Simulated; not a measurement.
System: C$_{4}$H$_{6}$, charge 0, singlet. C4H6 (but-1-yne, SMILES C(C)C#C).
B3LYP-D3(BJ)/def2-TZVP minimum from the program:
```xyz
10

C      1.9624     0.1122     0.1289
C      0.8074    -0.2139     0.1311
C     -0.6033    -0.5802     0.1241
C     -1.5185     0.5765    -0.2988
H      2.9860     0.3951     0.1288
H     -0.8849    -0.9290     1.1220
H     -0.7464    -1.4305    -0.5491
H     -2.5615     0.2569    -0.2893
H     -1.2707     0.9171    -1.3043
H     -1.4102     1.4226     0.3801
```
Charge 0, spin multiplicity 1.

Atomisation energy term by term, kcal/mol (programs: the program). Radicals and triplets start from unrestricted determinants; spin-orbit coupling is neglected. Cores are frozen in correlated methods. Rows without X2C or -DK are non-relativistic. CBS(X,Y): correlation extrapolated as X^-3, Hartree-Fock from the larger set. A bracket is a step between two methods taken in the basis named. '+ core + X2C': CCSD(T) terms for core correlation (cc-pwCVTZ) and scalar relativity (cc-pVTZ-DK). Where a partner has so few electrons that a lower coupled-cluster level is exact, that level stands in.

| term | basis | kcal/mol |
|---|---|---|
| Hartree-Fock | cc-pVQZ | 748.77 |
| CCSD correlation | CBS(cc-pVTZ,cc-pVQZ) | 231.41 |
| (T) | CBS(cc-pVTZ,cc-pVQZ) | 15.89 |
| CCSDT(Q) - CCSD(T) | cc-pVDZ | 0.61 |
| core correlation | cc-pwCVTZ | 4.67 |
| scalar relativity | X2C, cc-pVTZ-DK | -0.67 |
| minus zero-point energy | B3LYP-D3(BJ)/def2-TZVP, harmonic | -53.02 |
| sum: D0 |  | 947.7 |
